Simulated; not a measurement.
Total energies of C₃₉H₄₂, a nanocrystal cut from hexagonal diamond from the program at PBE0-D4/def2-SVP, gas phase (1 Eh = 27.2114 eV = 2625.5 kJ/mol). The reference geometry is relaxed at PBE-D4/def2-SVP.

| state | geometry | energy (Eh) |
| --- | --- | --- |
| charge 0 singlet | reference | -1508.93808 |
| charge 1 doublet | reference | -1508.66296 |
| charge -1 doublet | reference | -1508.86205 |
| free C atom (triplet) | – | -37.76066 |
| free H atom (doublet) | – | -0.50029 |

Single mean-field runs in def2-SVP are fitted with def2-universal-jkfit.

Work out the vertical ionisation energy to the doublet.

E(charge 1 doublet) − E(charge 0 singlet) = -1508.66296 − (-1508.93808) = 0.27512 Eh = 7.49 eV. For comparison, −ε of the highest occupied level is 6.24 eV at this level, 1.25 eV less.

Work out the vertical electron affinity, to the doublet.

E(charge 0 singlet) − E(charge -1 doublet) = -1508.93808 − (-1508.86205) = -0.07603 Eh = -2.07 eV; negative, so the extra electron isn't bound. The basis lacks diffuse functions, which makes affinities too small.

Give the fundamental gap IE − EA, the Mulliken electronegativity (IE + EA)/2 and the hardness (IE − EA)/2.

From the values in Eh: IE − EA = 0.27512 − (-0.07603) = 0.35115 Eh = 9.56 eV; (IE + EA)/2 = 2.71 eV; (IE − EA)/2 = 4.78 eV. The HOMO–LUMO gap of the same run is 7.42 eV, 2.14 eV smaller than the fundamental gap.

What is the binding energy per atom against free atoms?

Atoms: 39 × (-37.76066) + 42 × (-0.50029) = -1493.67792 Eh. Binding: -1493.67792 − (-1508.93808) = 15.26016 Eh = 415.25 eV, or 5.13 eV for each of 81 atoms (no zero-point energy, no counterpoise term).

At PBE0-D4/def2-SVP the highest occupied level of the charge -1 doublet lies above zero (up to 3.16 eV). By energy differences it is unbound by 2.07 eV (vertical, to the charge 0 singlet, at PBE0-D4/def2-SVP) and held by the finite basis.

Time and hardware: 3 timed runs behind this (PBE0-D4/def2-SVP single point; inputs of 81 atoms) needed 19 to 24 s of wall time each, on one NVIDIA H100 GPU, with 5 threads of AMD EPYC 7R13. Launch command: `dft run in.yaml --threads 5 --pin off --events-out ev --progress --plain --max-ram 66560MiB --backend cuda --devices 0, --max-vram 37GiB`. The hosts and some GPUs were shared, so the times are rough. The program was a development build.
